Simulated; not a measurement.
CH8BNSi, SMILES `BN[SiH2]C` at its PBE0-D4/def2-TZVP geometry, where that method's forces vanish. Charge 0, multiplicity 1.

```xyz
12

B     2.1625   -0.2883    0.3103
N     0.9639    0.3796    0.5755
Si   -0.6492   -0.2948    0.5093
C    -1.5942    0.3188   -0.9756
H     3.2019    0.3049    0.3761
H     2.1271   -1.4500    0.0180
H     1.0366    1.3582    0.8192
H    -1.3741    0.1040    1.7479
H    -0.4948   -1.7688    0.4713
H    -2.6047   -0.0987   -0.9861
H    -1.6818    1.4082   -0.9647
H    -1.0931    0.0268   -1.9013
```

**Question.** What forces (eV/Å) does r2SCAN-D4/def2-TZVPP give on these atoms? (Estimate.)

**Answer.** The program gave:
```
B1   0.171 -0.070 -0.033
N2  -0.075  0.015  0.011
Si3 -0.055 -0.029  0.024
C4   0.006 -0.009  0.015
H5  -0.035 -0.016 -0.001
H6  -0.006  0.039  0.010
H7   0.001  0.039  0.010
H8   0.010 -0.009 -0.022
H9  -0.007  0.031  0.004
H10  0.019  0.018 -0.015
H11 -0.007 -0.021 -0.013
H12 -0.021  0.012  0.010
```

Wall-clock times of runs on this molecule (12 atoms): PBE0-D4/def2-TZVPP single point, 5 s; r2SCAN-D4/def2-TZVPP single point, 8 s; PBE0-D4/def2-TZVP relaxation, 37 s; PBE0-D4/def2-TZVP vibrational analysis, 3.8 min. They ran on 2 threads (processor not recorded). The program was a development build.
